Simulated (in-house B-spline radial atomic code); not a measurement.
Orbital energies and mean radii along the 54-electron series, configuration [Kr] 4d10 4f8. The effective charge is n√(-2ε), a non-relativistic measure. Computed with a B-spline radial code for spherical atoms: Dirac-Hartree-Fock, average of the configuration, finite nuclei.

```csv
ion,Z,energy of 3d5/2 (Eh),mean radius of 3d5/2 (bohr),energy of 4p1/2 (Eh),mean radius of 4p1/2 (bohr),energy of 4d3/2 (Eh),mean radius of 4d3/2 (bohr),energy of 4d5/2 (Eh),mean radius of 4d5/2 (bohr),effective charge of 3d5/2
Tl27+,81,-120.68,0.16381,-56.845,0.3814,-44.587,0.40741,-43.691,0.41618,46.606
Pb28+,82,-125.84,0.1613,-59.916,0.37366,-47.143,0.39901,-46.182,0.40778,47.593
Bi29+,83,-131.11,0.15885,-63.075,0.36617,-49.767,0.39095,-48.738,0.39971,48.58
Po30+,84,-136.5,0.15648,-66.323,0.35891,-52.458,0.3832,-51.358,0.39195,49.568
At31+,85,-142,0.15417,-69.661,0.35189,-55.218,0.37573,-54.042,0.38449,50.557
Rn32+,86,-147.61,0.15193,-73.091,0.34507,-58.046,0.36854,-56.791,0.37731,51.546
Fr33+,87,-153.33,0.14975,-76.614,0.33846,-60.942,0.36162,-59.603,0.37039,52.536
Ra34+,88,-159.16,0.14763,-80.23,0.33205,-63.907,0.35494,-62.48,0.36372,53.525
Ac35+,89,-165.11,0.14556,-83.942,0.32582,-66.94,0.34849,-65.422,0.35729,54.516
Th36+,90,-171.16,0.14356,-87.75,0.31976,-70.042,0.34226,-68.427,0.35108,55.506
Pa37+,91,-177.33,0.1416,-91.657,0.31388,-73.212,0.33624,-71.497,0.34508,56.497
U38+,92,-183.61,0.1397,-95.663,0.30815,-76.451,0.33041,-74.631,0.33928,57.488
Np39+,93,-189.99,0.13784,-99.771,0.30258,-79.759,0.32478,-77.828,0.33367,58.48
Pu40+,94,-196.49,0.13603,-103.98,0.29715,-83.136,0.31933,-81.09,0.32824,59.471
Am41+,95,-203.1,0.13427,-108.3,0.29186,-86.582,0.31404,-84.416,0.32299,60.463
Cm42+,96,-209.82,0.13255,-112.72,0.2867,-90.098,0.30892,-87.806,0.3179,61.455
```

**Question.** How does the screening of 3d5/2 change?

**Answer.** Z less the effective charge goes from 34.39 at Z = 81 to 34.55 at Z = 96; as the effective charge is taken from the energy by the non-relativistic formula, relativistic binding enters this too.

Time and hardware: 16 timed runs behind this took 0.73 to 1.6 s of wall time each (median 0.97 s), on one thread (processor not recorded).
